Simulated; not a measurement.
Cost and result for the atomization energy of C₃H₉ClInN (`CC(C)[NH][InH][Cl]`) (15 atoms, 14 bonds).

```xyz
15

C     1.8223   -0.0702   -0.2167
C     0.3738   -0.2186   -0.6639
C    -0.2521   -1.4634   -0.0684
N    -0.4079    0.9527   -0.3299
In   -1.9325    1.1737    0.9318
Cl   -2.3933    3.4726    1.0020
H     2.4245   -0.9260   -0.5343
H     1.8756    0.0086    0.8730
H     2.2705    0.8314   -0.6416
H     0.3738   -0.3439   -1.7584
H    -0.2538   -1.4097    1.0266
H    -1.2830   -1.5926   -0.4105
H     0.3080   -2.3561   -0.3522
H    -0.0178    1.8105   -0.6923
H    -2.9081    0.1308    1.8348
```

Charge 0, multiplicity 1. Correlated methods include outer-core shells of In, which these sets cover unevenly. In: def2 effective core potential. The geometry is a stationary point of PBE0-D4/def2-TZVP. It is one conformer, not always the lowest. Program: an electronic-structure code. All runs use 2 threads of an AMD EPYC 7R13 on a shared host and a share of an NVIDIA H100 80 GB. Times are those of one run each, without the atoms' runs, and a repeat can differ threefold. Electronic energies, without spin–orbit coupling; frozen cores. CCSD(T)/CBS adds CCSD(T) − MP2 in def2-TZVPP to the MP2 limit, and its time is that of the two runs behind it. T1 = 0.014. With those shells the extrapolation isn't a true limit. B3LYP takes the VWN-RPA correlation (the form of Gaussian; ORCA's B3LYP/G).

CCSD(T)/CBS is a level of theory with its own doubt, some kJ/mol a heavy atom from the limit and from the frozen cores, so smaller differences don't rank the functionals.

| level | functions | wall time |
| --- | --- | --- |
| r2SCAN-D4/def2-TZVPP (with forces) | 342 | 6 s |
| PBE0-D4/def2-TZVPP | 342 | 7.5 s |
| PBE-D4/def2-TZVPP (with forces) | 342 | 8.5 s |
| B3LYP-D4/def2-TZVPP (with forces) | 342 | 9 s |
| B2PLYP/def2-TZVPP | 342 | 10 s |
| MP2/def2-QZVPP | 650 | 13 s |
| ωB97X-V/def2-TZVPP | 342 | 13 s |
| CCSD(T)/def2-TZVPP | 342 | 16 s |
| ωB97M-V/def2-TZVPP (with forces) | 342 | 17 s |
| CCSD(T)/CBS(def2) | – | 28 s |

(1) What atomization energy does each give, and how far from CCSD(T)/CBS? (Best estimate.)

Answers

(1) The calculation gave: 
```
                             level  atomization (kJ/mol)  difference from CCSD(T)/CBS  per bond
r2SCAN-D4/def2-TZVPP (with forces)                5302.5                        -10.5      -0.8
                PBE0-D4/def2-TZVPP                5315.7                          2.7       0.2
   PBE-D4/def2-TZVPP (with forces)                5385.5                         72.5       5.2
 B3LYP-D4/def2-TZVPP (with forces)                5283.8                        -29.2      -2.1
                 B2PLYP/def2-TZVPP                5228.2                        -84.8      -6.1
                    MP2/def2-QZVPP                5307.4                         -5.6      -0.4
                ωB97X-V/def2-TZVPP                5322.8                          9.8       0.7
                CCSD(T)/def2-TZVPP                5175.8                       -137.2      -9.8
  ωB97M-V/def2-TZVPP (with forces)                5318.6                          5.6       0.4
                 CCSD(T)/CBS(def2)                5313.0                          0.0       0.0
```

The D4 term adds +56.0 kJ/mol with B3LYP and +29.8 kJ/mol with PBE0; it sums over pairs of atoms, weighted by their polarisabilities, and B3LYP, whose exchange is more repulsive, gets the larger term. In def2-TZVPP, CCSD(T) changes the Hartree–Fock value by +1315.9 kJ/mol (the triples alone add +76.5 kJ/mol) and MP2 changes it by +1366.2 kJ/mol; breaking electron pairs costs correlation energy, which Hartree–Fock lacks. From PBE to PBE0 (25 % exact exchange), in def2-TZVPP and without D4, the atomization energy moves by −64.7 kJ/mol: exact exchange takes away binding that semilocal exchange gives to molecules.

Spin–orbit coupling would lower the free In atoms strongly, and the atomization energy with them, by more than many differences here.
